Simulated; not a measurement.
Input for the program:
Input:
```yaml
crystal:
  periodic: [false, false, false]
  atoms:
    - {symbol: Te, position_ang: [-0.00000000, -0.00000000, -0.03170929]}
    - {symbol: H, position_ang: [0.00000000, 0.00000000, 1.64888305]}
basis:
  gaussian:
    orbitals: def2-SVP
hamiltonian:
  xc: {name: wB97X-V}
total_charge: 1
```

Q: This run treats TeH⁺ as a closed-shell singlet, which is an excited state: the ground state is a triplet. What does it give for the total energy of the singlet and the number of basis functions?

A: 
| Item | Value |
|---|---|
| total energy (closed-shell singlet) | -268.1882 Eh |
| number of basis functions | 31 |
